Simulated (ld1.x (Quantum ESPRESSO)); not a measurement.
# hydrogen: TM pseudisation with PBE, scalar-relativistic reference atom.

- Element: hydrogen (H)
- Generator: ld1.x (Quantum ESPRESSO) 7.5
- Type: norm-conserving Troullier–Martins (Kleinman–Bylander form)
- Functional: PBE
- Relativity: scalar-relativistic
- Frozen core: none
- Valence charge: 1
- Reference configuration: 1s1
- Partial waves: 1s (bound): rc 1.15 bohr
- Local potential: all-electron potential smoothed inside 0.85 bohr (lloc = -1)
- Core correction: none

Does the generator finish with these settings?

Yes, a potential is produced and its reference levels are reproduced.

Estimate the cutoffs (Ry, on a coarse ladder) from which the occupation-weighted sum of valence levels, in a spherical-Bessel basis at the reference potential, stays within 10 and 1 mRy of its value at 400 Ry.

21 Ry and 40 Ry.

What does a ghost test show?

No extra level below or beside the all-electron valence levels (s, p, d, f tested).

Run time: the run behind this took 0.22 s of wall time on one thread (processor not recorded).
